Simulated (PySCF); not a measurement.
Isomers of C4H5F3O2Si.

All values: PBE0/pcSseg-1 (PySCF) at GFN2-xTB geometries, gas phase, one conformer each.

(1) Rank by the highest Hirshfeld charge on any atom, highest value first.
A. `[O:1]=[CH:2]/[C:3](=[CH:4]/[C:5]([F:6])([F:7])[F:8])[O:9][SiH3:10]` with O1–C2–C3–C4 -1°, C2–C3–O9–Si10 -40°
B. `[O:1]=[CH:2]/[C:3]([SiH3:4])=[CH:5]/[O:6][C:7]([F:8])([F:9])[F:10]` with O1–C2–C3–Si4 0°, C3–C5–O6–C7 180°
C. `[O:1]=[CH:2][O:3]/[C:4]([SiH3:5])=[CH:6]\[C:7]([F:8])([F:9])[F:10]` with O1–C2–O3–C4 0°, C2–O3–C4–Si5 0°
D. `[O:1]=[CH:2]/[C:3](=[CH:4]/[C:5]([F:6])([F:7])[F:8])[SiH2:9][OH:10]` with O1–C2–C3–C4 47°, C2–C3–Si9–O10 -130°, C3–Si9–O10–H -62°

(2) Rank by the highest IAO charge on any atom, lowest value first.
A. `[O:1]=[CH:2]/[C:3](=[CH:4]/[C:5]([F:6])([F:7])[F:8])[O:9][SiH3:10]` with O1–C2–C3–C4 -1°, C2–C3–O9–Si10 -40°
B. `[O:1]=[CH:2][O:3]/[C:4]([SiH3:5])=[CH:6]\[C:7]([F:8])([F:9])[F:10]` with O1–C2–O3–C4 0°, C2–O3–C4–Si5 0°
C. `[O:1]=[CH:2]/[C:3]([SiH3:4])=[CH:5]/[O:6][C:7]([F:8])([F:9])[F:10]` with O1–C2–C3–Si4 0°, C3–C5–O6–C7 180°
D. `[O:1]=[CH:2]/[C:3](=[CH:4]/[C:5]([F:6])([F:7])[F:8])[SiH2:9][OH:10]` with O1–C2–C3–C4 47°, C2–C3–Si9–O10 -130°, C3–Si9–O10–H -62°

## Answers

(1) A (+0.412 e), D (+0.392 e), B (+0.319 e), C (+0.287 e).

(2) B (+0.804 e), A (+0.874 e), C (+0.955 e), D (+1.012 e).

All values together:

```csv
SMILES,μ (D),HOMO (eV),LUMO (eV),lowest IAO charge (e),highest IAO charge (e),lowest Hirshfeld charge (e),highest Hirshfeld charge (e)
O=C/C([SiH3])=C/OC(F)(F)F,1.52,-8.00,-2.17,-0.389 (O),+0.955 (C),-0.209 (O),+0.319 (C)
O=C/C(=C/C(F)(F)F)[SiH2]O,1.22,-7.95,-2.58,-0.786 (O),+1.012 (Si),-0.304 (O),+0.392 (Si)
O=CO/C([SiH3])=C\C(F)(F)F,1.37,-8.32,-1.66,-0.416 (O),+0.804 (C),-0.183 (O),+0.287 (Si)
O=C/C(=C/C(F)(F)F)O[SiH3],3.49,-8.00,-2.65,-0.567 (O),+0.874 (Si),-0.196 (O),+0.412 (Si)
```

Conformers: `[O:1]=[CH:2]/[C:3]([SiH3:4])=[CH:5]/[O:6][C:7]([F:8])([F:9])[F:10]` with O1–C2–C3–Si4 0°, C3–C5–O6–C7 180°; `[O:1]=[CH:2]/[C:3](=[CH:4]/[C:5]([F:6])([F:7])[F:8])[SiH2:9][OH:10]` with O1–C2–C3–C4 47°, C2–C3–Si9–O10 -130°, C3–Si9–O10–H -62°; `[O:1]=[CH:2][O:3]/[C:4]([SiH3:5])=[CH:6]\[C:7]([F:8])([F:9])[F:10]` with O1–C2–O3–C4 0°, C2–O3–C4–Si5 0°; `[O:1]=[CH:2]/[C:3](=[CH:4]/[C:5]([F:6])([F:7])[F:8])[O:9][SiH3:10]` with O1–C2–C3–C4 -1°, C2–C3–O9–Si10 -40°.

Time and hardware: 4 timed runs behind this (PBE0/pcSseg-1 NMR shielding; inputs of 15 atoms) took 63 s to 2.4 min of wall time each, on one thread of various Arm Neoverse and Intel Xeon processors. The hosts were shared with other jobs, which can slow a run.
